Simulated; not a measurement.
N₂-, multiplicity 2 (lowest of 2S+1 = 2, 4 at CCSD(T)/def2-TZVPP on PBE0 minima; our sources give no spin for the ground state, which may be another), most abundant isotopes (14.0031 and 14.0031 u). Constants from fifth-degree fits in 1/R to seven points on the lowest solution found; no spin–orbit coupling, no relativity up to Kr; ω_e x_e and α_e move by some per cent with the fit. Near its minimum, free N₂⁻ is a short-lived resonance that loses its electron to give N₂. Here the basis sets, which lack diffuse functions, hold the electron on the molecule, so the constants are approximate ones for the resonance, and the CBS row is no true basis-set limit.

Cores are frozen in the correlated methods. CBS: X⁻³ extrapolation of the correlation energy, Hartree–Fock from the larger set.

Codes used: the program. Each number belongs to the level named beside it.

```csv
level,r_e (Å),ω_e (cm⁻¹),ω_e x_e (cm⁻¹),α_e (cm⁻¹)
PBE/def2-TZVPP,1.1977,1819.0,11.7,0.0162
"CCSD(T)/CBS(def2-TZVPP, def2-QZVPP)",1.1906,1834.3,12.4,0.0165
```

Question: Derive the rotational constants, the centrifugal constant, the fundamental, the zero-point energy and the force constant.

Answer: 
μ = 7.00154 u.
- PBE/def2-TZVPP: B_e = 16.8576/(μ r_e²) = 1.6785 cm⁻¹; B₀ = B_e − α_e/2 = 1.6704 cm⁻¹; D = 4B_e³/ω_e² = 5.72e-06 cm⁻¹; fundamental ω_e − 2ω_e x_e = 1796 cm⁻¹; zero-point energy ω_e/2 − ω_e x_e/4 = 907 cm⁻¹; k = μ(2πcω_e)² = 1360 N/m
- CCSD(T)/CBS(def2-TZVPP, def2-QZVPP): B_e = 16.8576/(μ r_e²) = 1.6987 cm⁻¹; B₀ = B_e − α_e/2 = 1.6904 cm⁻¹; D = 4B_e³/ω_e² = 5.83e-06 cm⁻¹; fundamental ω_e − 2ω_e x_e = 1810 cm⁻¹; zero-point energy ω_e/2 − ω_e x_e/4 = 914 cm⁻¹; k = μ(2πcω_e)² = 1390 N/m
